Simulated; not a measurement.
Relaxation of Cu(CO)(SMe) (C2H3CuOS) with RKS r2SCAN-D4/def2-SVP.

```sh
$ dft run in.yaml --threads 4 --pin off --events-out ev --progress --plain --max-ram 3916MiB
```

```yaml
crystal:
  periodic: [false, false, false]
  atoms:
    - {symbol: Cu, position_ang: [0.412070, -0.966170, 1.012240]}
    - {symbol: C, position_ang: [0.431190, -0.970190, 2.782530]}
    - {symbol: O, position_ang: [0.433320, -0.950320, 3.923770]}
    - {symbol: S, position_ang: [0.370060, -0.919380, -1.135840]}
    - {symbol: C, position_ang: [-0.314660, 0.719380, -1.573770]}
    - {symbol: H, position_ang: [-1.317890, 0.816190, -1.169000]}
    - {symbol: H, position_ang: [-0.344050, 0.769590, -2.657660]}
    - {symbol: H, position_ang: [0.329960, 1.500900, -1.182270]}
basis:
  gaussian: {orbitals: def2-SVP}
hamiltonian: {xc: r2scan, dispersion: d4}
scf: {omitted_lower_state_checks: [starts]}
output: {orbitals: {seedname: orbitals}}
relax: {f_tol: 0.02, max_steps: 100}
```

It took 4.3 s on 4 threads of AMD EPYC 9R45 on a shared host.

Positions (Å) and forces (eV/Å) at steps 1, 2, 3, 4 of 4:

```xyz
8
step=1 energy=-59631.0337 eV
Cu    0.412   -0.966    1.012   -0.062    0.134   -0.584
C     0.431   -0.970    2.783    0.039   -0.091    0.141
O     0.433   -0.950    3.924   -0.013    0.035    0.140
S     0.370   -0.919   -1.136    0.160   -0.380    0.255
C    -0.315    0.719   -1.574    0.201   -0.475    0.395
H    -1.318    0.816   -1.169   -0.428    0.210    0.053
H    -0.344    0.770   -2.658   -0.051    0.113   -0.448
H     0.330    1.501   -1.182    0.154    0.454    0.049
8
step=2 energy=-59631.0598 eV
Cu    0.406   -0.953    0.993   -0.017    0.034   -0.292
C     0.428   -0.964    2.769    0.012   -0.025    0.222
O     0.431   -0.945    3.912   -0.003    0.008   -0.029
S     0.382   -0.947   -1.141    0.034   -0.078    0.115
C    -0.308    0.705   -1.553    0.072   -0.170    0.076
H    -1.324    0.824   -1.161   -0.127    0.048    0.026
H    -0.344    0.768   -2.645   -0.027    0.060   -0.142
H     0.329    1.511   -1.175    0.056    0.124    0.025
8
step=3 energy=-59631.0629 eV
Cu    0.404   -0.946    0.988   -0.004    0.007   -0.074
C     0.428   -0.964    2.771    0.002   -0.004    0.082
O     0.431   -0.946    3.914    0.001    0.000   -0.009
S     0.385   -0.955   -1.139   -0.005    0.014   -0.009
C    -0.306    0.699   -1.551   -0.003    0.006    0.002
H    -1.326    0.825   -1.160    0.009   -0.003   -0.002
H    -0.347    0.775   -2.648    0.005   -0.011    0.011
H     0.330    1.513   -1.175   -0.004   -0.009   -0.002
8
step=4 energy=-59631.0631 eV
Cu    0.402   -0.943    0.986    0.001   -0.003   -0.005
C     0.428   -0.964    2.774   -0.002    0.003    0.013
O     0.433   -0.949    3.916    0.001   -0.002   -0.007
S     0.385   -0.954   -1.140   -0.001    0.004    0.003
C    -0.306    0.699   -1.552    0.001   -0.002   -0.005
H    -1.326    0.825   -1.161    0.002    0.000   -0.001
H    -0.346    0.773   -2.648   -0.001    0.002    0.002
H     0.330    1.514   -1.176   -0.001   -0.001   -0.001
```
